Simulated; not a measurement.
Reactions of C$_{4}$H$_{10}$Mg (`C[CH2][Mg][CH2]C`).

Gas-phase electronic energies from the program, PBE0-D4/def2-TZVP geometries. CCSD(T)/CBS is the MP2 limit (def2-TZVPP, def2-QZVPP) plus CCSD(T) − MP2 in def2-TZVPP, frozen cores. This one scheme is used for every species. DFT in def2-TZVPP. Elements past krypton have def2 core potentials. For Hf, In, Mg, Sn, Te outer-core shells are correlated without core-valence functions, which leaves a few kJ/mol of doubt a bond. Each species was taken in one conformer, which may not be the lowest.

```json
{"reaction": "`C[CH2][Mg][CH2]C` + H₂Te → `CC[TeH]` + `C[CH2][MgH]`", "PBE0-D4 (kJ/mol)": "1", "MP2/CBS(def2) (kJ/mol)": "1", "B2PLYP (kJ/mol)": "4", "r2SCAN-D4 (kJ/mol)": "2"}
{"reaction": "`C[CH2][Mg][CH2]C` + `C#CO` → `C#COCC` + `C[CH2][MgH]`", "PBE0-D4 (kJ/mol)": "27", "MP2/CBS(def2) (kJ/mol)": "42", "B2PLYP (kJ/mol)": "28", "r2SCAN-D4 (kJ/mol)": "24"}
{"reaction": "`C[CH2][Mg][CH2]C` + `OBCCl` → `COBCCl` + `C[CH2][Mg][CH3]`", "PBE0-D4 (kJ/mol)": "39", "MP2/CBS(def2) (kJ/mol)": "43", "B2PLYP (kJ/mol)": "33", "r2SCAN-D4 (kJ/mol)": "36"}
{"reaction": "`C[CH2][Mg][CH2]C` + `CCCO` → `CCCOCC` + `C[CH2][MgH]`", "PBE0-D4 (kJ/mol)": "31", "MP2/CBS(def2) (kJ/mol)": "49", "B2PLYP (kJ/mol)": "35", "r2SCAN-D4 (kJ/mol)": "30"}
{"reaction": "`C[CH2][Mg][CH2]C` + `[OH][InH][OH]` → `C[CH2][Mg][OH]` + `C[CH2][InH][OH]`", "PBE0-D4 (kJ/mol)": "-96", "MP2/CBS(def2) (kJ/mol)": "-105", "B2PLYP (kJ/mol)": "-98", "r2SCAN-D4 (kJ/mol)": "-98"}
{"reaction": "`C[CH2][Mg][CH2]C` + `C[SiH2]C#N` → `CC[SiH2]C#N` + `C[CH2][Mg][CH3]`", "PBE0-D4 (kJ/mol)": "-15", "MP2/CBS(def2) (kJ/mol)": "-16", "B2PLYP (kJ/mol)": "-13", "r2SCAN-D4 (kJ/mol)": "-16"}
{"reaction": "`C[CH2][Mg][CH2]C` + `CC(O)F` → `C[CH2][Mg][OH]` + `CCC(C)F`", "PBE0-D4 (kJ/mol)": "-163", "MP2/CBS(def2) (kJ/mol)": "-186", "B2PLYP (kJ/mol)": "-173", "r2SCAN-D4 (kJ/mol)": "-171"}
{"reaction": "`C[CH2][Mg][CH2]C` + `[F][SnH2][F]` → `C[CH2][SnH]([F])[F]` + `C[CH2][MgH]`", "PBE0-D4 (kJ/mol)": "-31", "MP2/CBS(def2) (kJ/mol)": "-30", "B2PLYP (kJ/mol)": "-27", "r2SCAN-D4 (kJ/mol)": "-31"}
{"reaction": "`C[CH2][Mg][CH2]C` + `[OH][Hf]([Cl])([Cl])[Cl]` → `C[O][Hf]([Cl])([Cl])[Cl]` + `C[CH2][Mg][CH3]`", "PBE0-D4 (kJ/mol)": "15", "MP2/CBS(def2) (kJ/mol)": "19", "B2PLYP (kJ/mol)": "10", "r2SCAN-D4 (kJ/mol)": "12"}
{"reaction": "`C[CH2][Mg][CH2]C` + `N[Si]1(F)C=N1` → `C[CH2][Mg][NH2]` + `CC[Si]1(F)C=N1`", "PBE0-D4 (kJ/mol)": "-34", "MP2/CBS(def2) (kJ/mol)": "-35", "B2PLYP (kJ/mol)": "-33", "r2SCAN-D4 (kJ/mol)": "-37"}
```

Question: Give the CCSD(T)/CBS values in the same order. (An estimate is asked.)

Answer: The calculation gave: 4, 37, 38, 41, -98, -16, -177, -29, 17, -32 kJ/mol.

Largest T1 diagnostic: 0.017, for `[OH][InH][OH]`.

Wall-clock times of runs on species here (3 to 18 atoms): PBE0-D4/def2-TZVPP single point (25 runs), 0.25 to 13 s each on 2 to 4 threads, plus one NVIDIA H100 GPU for 2 of the runs; CCSD(T)/def2-QZVPP single point (4 runs), 3 to 33 s each on 2 to 4 threads, plus one NVIDIA H100 GPU for 2 of the runs; PBE0-D4/def2-TZVP relaxation (25 runs), 1.4 to 92 s each on 2 to 4 threads, plus one NVIDIA H100 GPU for 3 of the runs; PBE0-D4/def2-TZVP vibrational analysis (21 runs), 1.5 s to 5.1 min each on 2 to 4 threads, plus one NVIDIA H100 GPU for one of the runs. They ran on various AMD EPYC, Arm Neoverse and Intel Xeon processors (where recorded). Some hosts and some GPUs were shared, so the times are rough. The program was a development build.
